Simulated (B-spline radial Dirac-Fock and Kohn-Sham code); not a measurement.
## Magnetic form factor of the 4d shell of Cf⁶⁰⁺

System: californium as Cf⁶⁰⁺, configuration 1s2 2s2 2p6 3s2 3p6 3d10 4s2 4p6 4d2.

Model: relativistic Hartree-Fock (Dirac-Fock) wave functions, averaged over the configuration. Program: a radial B-spline solver. ⟨j_K⟩ is the integral of the 4d radial density with the spherical Bessel function j_K(4πsr), s = sin θ/λ.

```
s (Å⁻¹)    ⟨j0⟩    ⟨j2⟩    ⟨j4⟩
      0  1.0000  0.0000  0.0000
   0.07  0.9968  0.0013  0.0000
   0.09  0.9947  0.0021  0.0000
   0.11  0.9921  0.0032  0.0000
   0.14  0.9872  0.0051  0.0000
   0.17  0.9812  0.0075  0.0000
   0.21  0.9714  0.0114  0.0000
   0.26  0.9565  0.0173  0.0001
   0.32  0.9348  0.0258  0.0002
   0.39  0.9045  0.0375  0.0005
   0.48  0.8584  0.0550  0.0012
   0.58  0.7994  0.0769  0.0024
   0.72  0.7061  0.1101  0.0054
   0.88  0.5906  0.1481  0.0110
   1.08  0.4447  0.1901  0.0220
   1.33  0.2789  0.2254  0.0415
```

Radial moments of the shell: ⟨r²⟩ = 0.08900, ⟨r⁴⟩ = 0.01152, ⟨r⁶⟩ = 0.001939 in powers of bohr.

Values without a named source are computed, but for edge energies of neutral atoms, which are taken from tables.
